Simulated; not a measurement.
Ac2+, configuration [Rn] 7s1. All-electron calculation, Dirac Kohn-Sham, BLYP, spin-unpolarised, spherical densities, finite nucleus; Fermi nuclear charge, rms radius 5.6697 fm. Program: a radial shooting solver on a logarithmic mesh with Libxc functionals.

Spin-orbit splittings of the eigenvalues, e(l+1/2) - e(l-1/2), with zeta = 2 splitting/(2l+1) and mean radii in bohr:

shell  occ.  splitting (eV)  zeta (eV)  <r> j=l-1/2  <r> j=l+1/2
2p        6            3250       2167      0.04832      0.05814
3p        6           742.1      494.7       0.1455       0.1632
3d       10           153.1      61.26       0.1410       0.1463
4p        6           190.1      126.7       0.3365       0.3724
4d       10           35.25      14.10       0.3710       0.3820
4f       14           8.877      2.536       0.3761       0.3817
5p        6           42.71      28.47       0.7478       0.8280
5d       10           6.181      2.472       0.9449       0.9744
6p        6           6.922      4.614        1.790        2.012

The calculation behind this needed 0.15 s of wall time on one thread (processor not recorded).
